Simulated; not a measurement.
Total energies of C6H12O (`CCCC(=O)CC`).

Cartesian coordinates in Å:
```
C -1.5281 -1.5140 -1.5885
C -1.6715 -0.1053 -1.0373
C -0.3792 0.4332 -0.4506
C 0.0310 -0.2271 0.8481
O -0.7493 -0.8720 1.5056
C 1.4633 -0.0415 1.2929
C 1.9387 1.4059 1.3010
H -1.2380 -2.2140 -0.8024
H -2.4686 -1.8677 -2.0162
H -0.7704 -1.5541 -2.3771
H -2.0067 0.5700 -1.8303
H -2.4402 -0.0915 -0.2605
H -0.4722 1.5051 -0.2328
H 0.4477 0.3559 -1.1670
H 2.0889 -0.6270 0.6072
H 1.5548 -0.4927 2.2823
H 2.9659 1.4671 1.6649
H 1.9163 1.8492 0.3036
H 1.3176 2.0205 1.9570
```

Charge 0, multiplicity 1. The structure was optimised at the PBE0-D4/def2-TZVP level. It is one conformer, not always the lowest. Basis def2-TZVPP.

RPA on PBE orbitals: Hartree–Fock energy of these orbitals -309.11401 Eh, correlation -2.07819 Eh (frozen core).

```csv
functional,kind,energy without D4 (Eh),D4 term (kJ/mol)
LDA (SPW92),LDA,-308.43962,–
PBE,GGA,-310.79896,-37.8
revPBE,GGA,-311.11180,-127.3
BLYP,GGA,-311.06204,-83.3
r2SCAN,meta-GGA,-311.02646,-10.3
B97M-V,meta-GGA with VV10,-311.19979,–
PBE0,"global hybrid, 25 % exact exchange",-310.83940,-31.9
B3LYP,"global hybrid, 20 %",-311.22444,-59.5
r2SCAN0,"meta-GGA hybrid, 25 %",-310.99569,-11.7
HSE06 (plane-wave form),screened hybrid,-310.82108,-29.5
ωB97X-V,range-separated hybrid GGA with VV10,-311.12444,–
ωB97M-V,range-separated hybrid meta-GGA with VV10,-311.05933,–
B2PLYP,double hybrid,-310.93685,–
PBE-QIDH,double hybrid,-310.79773,–
```

(1) Give the same for r2SCANh, BHLYP, CAM-B3LYP, LC-ωPBE. (An estimate is asked.)

B3LYP takes the VWN-RPA correlation (the form of Gaussian; ORCA's B3LYP/G). HSE06 is the plane-wave form, built on full-range PBE exchange. The double hybrids freeze the cores in their second-order part.

Results:

(1) Computed: 
| functional | kind | energy without D4 (Eh) | D4 term (kJ/mol) |
| --- | --- | --- | --- |
| r2SCANh | meta-GGA hybrid, 10 % | -311.01356 | -10.8 |
| BHLYP | global hybrid, 50 % | -311.02196 | -40.9 |
| CAM-B3LYP | range-separated hybrid | -311.04997 | -31.8 |
| LC-ωPBE | long-range corrected hybrid | -311.02249 | – |

LC-ωPBE has ω = 0.4 bohr⁻¹.

Wall-clock times of runs on this molecule (19 atoms): PBE0-D4/def2-TZVPP single point, 3.3 s; LC-wPBE/def2-TZVPP single point, 3.7 s; B97M-V/def2-TZVPP single point, 4.8 s; wB97X-V/def2-TZVPP single point, 6.5 s; wB97M-V/def2-TZVPP single point, 8 s; PBE0-D4/def2-TZVP relaxation, 15 s. They ran on one NVIDIA H100 GPU, with 2 threads of AMD EPYC 7R13. The hosts and some GPUs were shared with other jobs. The program was a development build.
